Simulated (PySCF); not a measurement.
**What settings do to a single point of [Dy(Cp)2]+**

The sound run of [Dy(Cp)2]+ (singlet in the valence; each metal's 4f electrons, 9 of them, lie in its core potential, out of spins and levels) uses PySCF 2.14.0, RKS PBE, Dy lcecp-1-SVP with ECP55, C def2-SVP, H def2-SVP; non-relativistic Hamiltonian with scalar-relativistic core potentials where named; density fitting; no spin-orbit coupling, grid (50, 194), threshold 1e-8 Eh and 55 cycles, at the relaxed geometry:

```xyz
21

Dy   -0.4158    0.5723    0.0003
C     0.1321    1.0279    2.5214
C    -1.0231    0.1886    2.5198
C    -0.6440   -1.0845    1.9876
C     0.7481   -1.0329    1.6684
C     1.2267    0.2746    1.9903
H     0.1832    2.0555    2.9107
H    -2.0169    0.4570    2.9076
H    -1.2929   -1.9673    1.8970
H     1.3534   -1.8654    1.2866
H     2.2670    0.6191    1.9021
C     0.0436   -1.2750   -1.7533
C    -1.0461   -0.5220   -2.2873
C    -0.5674    0.7860   -2.6105
C     0.8240    0.8367   -2.2846
C     1.2024   -0.4331   -1.7517
H     0.0130   -2.3312   -1.4532
H    -2.0654   -0.8975   -2.4608
H    -1.1503    1.5892   -3.0847
H     1.4964    1.6903   -2.4557
H     2.2158   -0.7308   -1.4501
```

There Dy1 has a Mulliken charge of 0.81 e and the dipole about the centre of mass is 2.34 D. Each run below changes one thing and starts from free metal ions and neutral atoms unless it says otherwise; with 55 cycles, smearing, a level shift and second-order steps follow where DIIS fails, and their cycles count. Energy shifts count from the sound run. On f atoms grids over 110 angular points are at least (60, 302).

```
                change    outcome  cycles  energy shift (eV)  largest force component (eV/Å)  charge on Dy1 (e)  dipole about the centre of mass (D)
all coordinates × 0.94  converged      10               3.11                            2.93               0.62                                 2.22
```

(1) One further run converged with energy shift (eV) 1.78, largest force component (eV/Å) 1.44, charge on Dy1 (e) 0.71, dipole about the centre of mass (D) 2.39. Which change was it?
A. start from a density of up to 30 smeared cycles (not counted)
B. grid (15, 26)
C. H9 put 0.8 Å from Dy1, limit 68 cycles

(2) And the other changes listed?

Unsound on purpose, so not properties of the compound: grid (15, 26).

Forces carry noise of the integration grid, about 0.01 to 0.03 eV/Å.

No frequency check is given that shows the relaxed geometry to be a minimum, and it was reached by following one of several unstable modes of a saddle point. An lcecp potential fixes the number of 4f electrons, so in runs with it no electron can move into or out of that shell.

Answers

(1) B.

(2) 
```tsv
change	outcome	cycles	energy shift (eV)	largest force component (eV/Å)	charge on Dy1 (e)	dipole about the centre of mass (D)
start from a density of up to 30 smeared cycles (not counted)	converged	8	0.0000	0.01	0.81	2.34
H9 put 0.8 Å from Dy1, limit 68 cycles	not converged	14	–	–	–	–
```

Run times: 6 timed runs behind this (inputs of 21 atoms; 1 unconverged or failed) lasted 18 s to 6.3 min of wall time each (median 25 s), on 4 threads of Arm Neoverse N1. The hosts were shared with other jobs, which can slow a run.
